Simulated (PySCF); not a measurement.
Al2(mu-Me)2(F)4 (C2H6Al2F4), SMILES [F][Al]([F])[CH3].[F][Al]([F])[CH3] (of the two monomers; the molecule is their bridged dimer), neutral, multiplicity 1. Atoms are numbered in the order given.

```xyz
14

Al     1.2633     0.0000     0.0041
Al    -1.2633     0.0000     0.0041
C      0.0000     1.6554    -0.0977
H      0.8478     2.1198     0.4454
H     -0.8478     2.1198     0.4454
H      0.0000     2.0532    -1.1246
F      2.0414     0.0000     1.4762
F      2.1698     0.0000    -1.3910
C      0.0000    -1.6554    -0.0977
H     -0.8478    -2.1198     0.4454
H      0.8478    -2.1198     0.4454
H      0.0000    -2.0532    -1.1246
F     -2.0414     0.0000     1.4762
F     -2.1698     0.0000    -1.3910
```
Charge 0, spin multiplicity 1.

The structure is a stationary point at r2SCAN-D4/def2-SVP. The isomer is the one that the SMILES or the coordinates give; other isomers of the formula were not compared.

All values below come from M06-2X/def2-TZVP (PySCF).

Atomic charges (e):

```csv
atom,meta-Löwdin,Mulliken
Al1,1.28,0.69
Al2,1.28,0.69
C3,-0.71,-0.65
H4,0.19,0.22
H5,0.19,0.22
H6,0.17,0.21
F7,-0.56,-0.36
F8,-0.55,-0.35
C9,-0.71,-0.65
H10,0.19,0.22
H11,0.19,0.22
H12,0.17,0.21
F13,-0.56,-0.36
F14,-0.55,-0.35
```
